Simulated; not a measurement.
Reaction (ligand exchange at the Si–C bond): `OC1([SiH3])CC1` + `[OH][Ga]([F])[F]` → `[F][Ga]([F])[O][SiH3]` + `OC1CC1`

Gas-phase electronic energies from the program, PBE0-D4/def2-TZVP geometries. CCSD(T)/CBS is the MP2 limit (def2-TZVPP, def2-QZVPP) plus CCSD(T) − MP2 in def2-TZVPP, frozen cores. DFT in def2-TZVPP. For Ga outer-core shells are correlated without core-valence functions, which leaves a few kJ/mol of doubt a bond. Scalar relativity is left out up to krypton. One conformer a species, not always the lowest.

CCSD(T)/CBS gives -103.0 kJ/mol.

(1) Another level gave -104.8 kJ/mol. Which?
A. HF/def2-TZVPP
B. PBE/def2-TZVPP
C. PBE0/def2-TZVPP
D. MP2/def2-TZVPP

Largest T1 diagnostic among the species: 0.015.

## Answers

(1) D. MP2/def2-TZVPP -104.8, PBE -88.9, PBE0 -98.5, HF/def2-TZVPP -136.8 kJ/mol.

The D4 term adds +5.3 kJ/mol with B3LYP and +2.9 kJ/mol with PBE0; it sums over pairs of atoms, weighted by their polarisabilities, and B3LYP, whose exchange is more repulsive, gets the larger term. From PBE to PBE0 (25 % exact exchange), in def2-TZVPP and without D4, ΔE moves by −9.5 kJ/mol.

B3LYP here is the variant with VWN-RPA as its local correlation; programs differ in this.

CCSD(T)/CBS has its own doubt, a few kJ/mol and more with outer-core shells, so smaller differences from it don't rank the levels.

Wall times of runs on species here (5 to 13 atoms): PBE0-D4/def2-TZVPP single point (4 runs), 1.1 to 2.6 s each; MP2/def2-QZVPP single point (4 runs), 6.5 to 20 s each; PBE0-D4/def2-TZVP vibrational analysis (3 runs), 33 to 96 s each; CCSD(T)/def2-TZVPP single point (4 runs), 27 s to 2.4 min each. They ran on 4 threads of various Arm Neoverse and Intel Xeon processors. The hosts were shared with other jobs. The program was a development build.
